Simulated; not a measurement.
Species: the praseodymium ion Pr3+. Configuration: [Xe] 4f1 6s1 (not the ground configuration).

Method: Dirac Kohn-Sham, PBE, spin-unpolarised, spherical densities, finite nucleus; open shells are shared between the two j in proportion to 2j + 1; Fermi nuclear charge, rms radius 4.8919 fm; computed with a radial shooting solver on a logarithmic mesh with Libxc functionals.

Energy parts (hartree):
total: -9240.2968
kinetic: 9938.6259
electron-nucleus: -22463.8767
Hartree: 3500.0783
exchange-correlation: -215.1243

Orbitals (lengths in bohr, moments of r in powers of bohr; <r^-3> diverges for s and p1/2; r(90%) holds 90 % of the orbital's charge):
orbital,occ.,eigenvalue (hartree),<r^-3>,r(90%),<r>,<r^2>,small-component weight
1s1/2,2,-1536.679,-,0.0435,0.02409,0.0007896,4.78e-02
2s1/2,2,-248.4206,-,0.159,0.1026,0.01248,1.04e-02
2p1/2,2,-234.8663,-,0.142,0.08606,0.009133,1.04e-02
2p3/2,4,-217.1490,7508,0.150,0.09237,0.01039,9.80e-03
3s1/2,2,-54.88490,-,0.400,0.2720,0.08468,3.21e-03
3p1/2,2,-49.11977,-,0.393,0.2618,0.07964,3.15e-03
3p3/2,4,-45.61087,1529,0.410,0.2740,0.08708,2.97e-03
3d3/2,4,-35.54764,251.6,0.384,0.2453,0.07098,2.85e-03
3d5/2,6,-34.79197,228.0,0.389,0.2492,0.07309,2.80e-03
4s1/2,2,-12.15279,-,0.890,0.6197,0.4333,1.00e-03
4p1/2,2,-9.98794,-,0.925,0.6364,0.4605,9.36e-04
4p3/2,4,-9.22121,335.3,0.964,0.6635,0.5003,8.77e-04
4d3/2,4,-5.65754,46.41,1.07,0.7114,0.5860,7.33e-04
4d5/2,6,-5.52095,41.67,1.08,0.7208,0.6015,7.17e-04
4f5/2,0.428571,-1.46177,5.574,1.55,0.9336,1.090,4.19e-04
4f7/2,0.571429,-1.44527,5.433,1.57,0.9406,1.107,4.14e-04
5s1/2,2,-2.64906,-,2.04,1.433,2.300,2.40e-04
5p1/2,2,-2.02275,-,2.27,1.576,2.792,1.99e-04
5p3/2,4,-1.89640,55.14,2.37,1.644,3.037,1.85e-04
5d3/2,0,-1.02795,5.144,3.17,2.143,5.234,1.11e-04
5d5/2,0,-1.01297,4.613,3.21,2.170,5.366,1.08e-04
6s1/2,1,-0.85611,-,4.52,3.211,11.45,5.84e-05
6p1/2,0,-0.69015,-,5.14,3.640,14.73,4.69e-05
6p3/2,0,-0.66545,10.93,5.30,3.760,15.71,4.46e-05

The highest occupied level is 6s1/2 at -23.296 eV. The configuration is held as typed, so some empty levels lie below it. The electron density at the nucleus is 4.17e+05 e/bohr^3.

Time and hardware: the run behind this took 0.15 s (wall time) on one thread of Arm Neoverse V2. The host was shared with other jobs.
